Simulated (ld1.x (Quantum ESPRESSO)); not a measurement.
# Pseudopotential generation for tungsten: ultrasoft, PBEsol, scalar-relativistic.

ld1.x (Quantum ESPRESSO) 7.5 was run on this input:

```
&input
   title='W', zed=74., rel=1, dft='PBESOL', iswitch=3,
   config='[Xe] 4f14 5d4 6s1.5 6p0',
   nld=3, rlderiv=3.10, eminld=-8.0, emaxld=5.0, deld=0.04
 /
 &inputp
   pseudotype=3, tm=.true., lloc=-1, rcloc=1.75,
   nlcc=.false.,
   file_pseudopw='W.UPF', file_wfcaegen='ae.wfc', file_wfcncgen='nc.wfc', file_beta='beta', file_chi='chi', file_wfcusgen='us.wfc'
 /
6
5S  1  0   2.00   0.00  1.35  1.55  0.0
6S  2  0   1.50   0.00  1.35  1.55  0.0
5P  2  1   6.00   0.00  1.85  2.40  0.0
6P  3  1   0.00   0.00  1.85  2.40  0.0
5D  3  2   4.00   0.00  2.65  2.85  0.0
5D  3  2   0.00   2.20  2.65  2.85  0.0
 &test
   configts(1)='5s2 5p6 5d4 6s1.5 6p0'
 /
```

Command:

```bash
ld1.x < W.in > W.out
```

Output (shortened: banner, matrices, multipoles, cross overlaps and the repeated all-electron block are left out):

```
Program LD1 v.7.5
     --------------------------- All-electron run ----------------------------

     W
     scalar relativistic calculation

     atomic number is 74.00
     dft =PBESOL   lsd =0 sic =0 latt =0  beta=0.20 tr2=1.0E-14
     Exchange-correlation= PBESOL
                           (   1   4  10   8   0   0   0)
     mesh =1273 r(mesh) =  99.08072 a.u. xmin = -7.00 dx = 0.01250
     1 Ry =  13.60569312 eV, c = 137.03599908

     n l     nl                  e(Ry)          e(Ha)          e(eV)
     1 0     1S 1( 2.00)     -5106.4062     -2553.2031    -69476.1962
     2 0     2S 1( 2.00)      -881.5914      -440.7957    -11994.6614
     2 1     2P 1( 6.00)      -771.0564      -385.5282    -10490.7569
     3 0     3S 1( 2.00)      -203.2233      -101.6117     -2764.9941
     3 1     3P 1( 6.00)      -170.4969       -85.2485     -2319.7285
     4 0     4S 1( 2.00)       -42.1105       -21.0553      -572.9431
     4 1     4P 1( 6.00)       -31.3759       -15.6879      -426.8907
     3 2     3D 1(10.00)      -132.8568       -66.4284     -1807.6094
     5 0     5S 1( 2.00)        -6.0792        -3.0396       -82.7119
     5 1     5P 1( 6.00)        -3.4426        -1.7213       -46.8394
     4 2     4D 1(10.00)       -17.7769        -8.8884      -241.8669
     4 3     4F 1(14.00)        -2.7075        -1.3538       -36.8381
     5 2     5D 1( 4.00)        -0.5893        -0.2946        -8.0175
     6 0     6S 1( 1.50)        -0.6541        -0.3270        -8.8991
     6 1     6P 1( 0.00)        -0.2901        -0.1450        -3.9464

     final scf error:  9.9E-15 reached in  29 iterations

     Etot =  -32275.269254 Ry,  -16137.634627 Ha, -439127.408938 eV

     Ekin =   35566.817773 Ry,   17783.408887 Ha,  483911.207988 eV
     Encl =  -79798.578036 Ry,  -39899.289018 Ha,-1085714.964403 eV
     Eh   =   12592.186584 Ry,    6296.093292 Ha,  171325.426404 eV
     Exc  =    -635.695576 Ry,    -317.847788 Ha,   -8649.078927 eV

     normalization and overlap integrals

     s(1S/1S) =  1.000000  <r> =   0.0183  <r2> =    0.0005  r(max) =   0.0115
     s(2S/2S) =  1.000000  <r> =   0.0776  <r2> =    0.0071  r(max) =   0.0653
     s(2P/2P) =  1.000000  <r> =   0.0694  <r2> =    0.0059  r(max) =   0.0541
     s(3S/3S) =  1.000000  <r> =   0.2011  <r2> =    0.0462  r(max) =   0.1842
     s(3P/3P) =  1.000000  <r> =   0.2014  <r2> =    0.0470  r(max) =   0.1842
     s(4S/4S) =  1.000000  <r> =   0.4496  <r2> =    0.2282  r(max) =   0.4204
     s(4P/4P) =  1.000000  <r> =   0.4781  <r2> =    0.2601  r(max) =   0.4419
     s(3D/3D) =  1.000000  <r> =   0.1824  <r2> =    0.0390  r(max) =   0.1490
     s(5S/5S) =  1.000000  <r> =   1.0669  <r2> =    1.2796  r(max) =   0.9593
     s(5P/5P) =  1.000000  <r> =   1.2494  <r2> =    1.7718  r(max) =   1.0870
     s(4D/4D) =  1.000000  <r> =   0.5115  <r2> =    0.3032  r(max) =   0.4531
     s(4F/4F) =  1.000000  <r> =   0.6079  <r2> =    0.4646  r(max) =   0.4310
     s(5D/5D) =  1.000000  <r> =   2.0146  <r2> =    4.9008  r(max) =   1.4858
     s(6S/6S) =  1.000000  <r> =   3.0462  <r2> =   10.5176  r(max) =   2.6076
     s(6P/6P) =  1.000000  <r> =   4.2143  <r2> =   20.3851  r(max) =   3.4762

     ------------------------ End of All-electron run ------------------------

     --------------------- Generating US pseudopotential ---------------------

      Generating local potential from pseudized AE potential:
      Matching radius rcloc =   1.7500

      Local pseudo, rcloc= 1.770 Estimated cut-off energy=     7.91 Ry

      Wfc   5S  rcut= 1.344  Using Troullier-Martins method
      Wfc-us  5S rcutus= 1.562  Estimated cut-off energy=    22.11 Ry

      Wfc   6S  rcut= 1.344  Using Troullier-Martins method
      Wfc-us  6S rcutus= 1.562  Estimated cut-off energy=    43.21 Ry

      Wfc   5P  rcut= 1.861  Using Troullier-Martins method
      Wfc-us  5P rcutus= 2.389  Estimated cut-off energy=    15.50 Ry

      Wfc   6P  rcut= 1.861  Using Troullier-Martins method
      Wfc-us  6P rcutus= 2.389  Estimated cut-off energy=    29.10 Ry

      Wfc   5D  rcut= 2.640  Using Troullier-Martins method
      Wfc-us  5D rcutus= 2.846  Estimated cut-off energy=    14.53 Ry

      Wfc   5D  rcut= 2.640  Using Troullier-Martins method
      Wfc-us  5D rcutus= 2.846  Estimated cut-off energy=    13.88 Ry

     ------------------- End of pseudopotential generation -------------------

     Computing logarithmic derivative in   3.08701

       Warning: n=2, l=1 expected 0 nodes, found 1
       Setting wfc to zero for this iteration
       (This warning will only be printed once per wavefunction)

       Zero norm: self consistency problem; state:  2 (l=  1, j=0.0)
       Zero norm: self consistency problem; state:  2 (l=  1, j=0.0)
     Computing logarithmic derivative in   3.08701
     Computing the partial wave expansion
     R is outside the sphere for l=    0 j= 0.00
     R is outside the sphere for l=    0 j= 0.00
     R is outside the sphere for l=    1 j= 0.00
     R is outside the sphere for l=    1 j= 0.00
     R is outside the sphere for l=    2 j= 0.00
     R is outside the sphere for l=    2 j= 0.00

     ---------------------- Testing the pseudopotential ----------------------

     W
     scalar relativistic calculation

     atomic number is 74.00   valence charge is 14.00
     dft =PBESOL   lsd =0 sic =0 latt =0  beta=0.20 tr2=1.0E-14
     mesh =1273 r(mesh) =  99.08072 xmin = -7.00 dx = 0.01250

     n l     nl             e AE (Ry)        e PS (Ry)    De AE-PS (Ry)
     1 0     5S   1( 2.00)       -6.07921       -6.22471        0.14549  !
     2 1     5P   1( 6.00)       -3.44263       -3.57193        0.12930  !
     3 2     5D   1( 4.00)       -0.58928       -0.67090        0.08163  !
     2 0     6S   1( 1.50)       -0.65408       -0.55305       -0.10102  !
     3 1     6P   1( 0.00)       -0.29006       -0.25616       -0.03389  !

     eps = 9.9E-15  iter = 84

     Etot =  -32275.269254 Ry,  -16137.634627 Ha, -439127.408938 eV
     Etotps =  -135.410929 Ry,     -67.705465 Ha,   -1842.359546 eV

     Ekin =      28.080448 Ry,      14.040224 Ha,     382.053952 eV
     Encl =    -266.644325 Ry,    -133.322163 Ha,   -3627.880861 eV
     Ehrt =     102.347249 Ry,      51.173624 Ha,    1392.505257 eV
     Ecxc =     -14.123555 Ry,      -7.061778 Ha,    -192.160755 eV
     Epseu=      14.929255 Ry,       7.464627 Ha,     203.122862 eV

     ---------------------- End of pseudopotential test ----------------------
```

A Bessel basis up to 400 Ry misses an occupied level by 1.30 Ry, so cutoffs and ghosts were not judged. Its overlap operator is not positive definite in a basis up to 400 Ry (lowest eigenvalue p -0.52), so the file is unfit for use: the generalised eigenproblem breaks down once the basis is large enough, and its test numbers describe a broken file. The potential misses its own reference levels by up to 2.0 eV, so it is not fit for use.

Generation and configuration tests took about 1.9 s on one core of a shared server CPU.

Transferability test of the new file with ld1.x, input:

```
&input
   title='W', zed=74., rel=1, dft='PBESOL', iswitch=2,
   config='[Xe] 4f14 5d4 6s1.5 6p0'
 /
 &test
   file_pseudo='W.UPF', nconf=8,
   configts(1)='5s2 5p6 5d4 6s1.5 6p0',
   configts(2)='5s2 5p6 5d4 6s2 6p0',
   configts(3)='5s2 5p6 5d4 6s1 6p0',
   configts(4)='5s2 5p6 5d4 6s0 6p0',
   configts(5)='5s1 5p6 5d4 6s2 6p0',
   configts(6)='5s2 5p6 5d3 6s2 6p1',
   configts(7)='5s2 5p6 5d2 6s0 6p0',
   configts(8)='5s2 5p6 5d4 6s1 6p1'
 /
```

```bash
ld1.x < W.test.in > W.test.out
```

Pseudopotential blocks of its output, shortened (energy terms left out; the distinct warnings before each block abridged to one line each):

```
     Warning: n=2, l=1 expected 0 nodes, found 1
     ---------------------- Testing the pseudopotential ----------------------

     n l     nl             e AE (Ry)        e PS (Ry)    De AE-PS (Ry)
     1 0     5S   1( 2.00)       -6.07921       -6.22471        0.14549  !
     2 1     5P   1( 6.00)       -3.44263       -3.57193        0.12930  !
     3 2     5D   1( 4.00)       -0.58928       -0.67090        0.08163  !
     2 0     6S   1( 1.50)       -0.65408       -0.55305       -0.10102  !
     3 1     6P   1( 0.00)       -0.29006       -0.25616       -0.03389  !

     eps = 9.9E-15  iter = 63

     Etot =  -32275.269254 Ry,  -16137.634627 Ha, -439127.408938 eV
     Etotps =  -135.410929 Ry,     -67.705465 Ha,   -1842.359546 eV

     ---------------------- End of pseudopotential test ----------------------
```

The test run then stopped with an error in chargeps: “negative rho”.
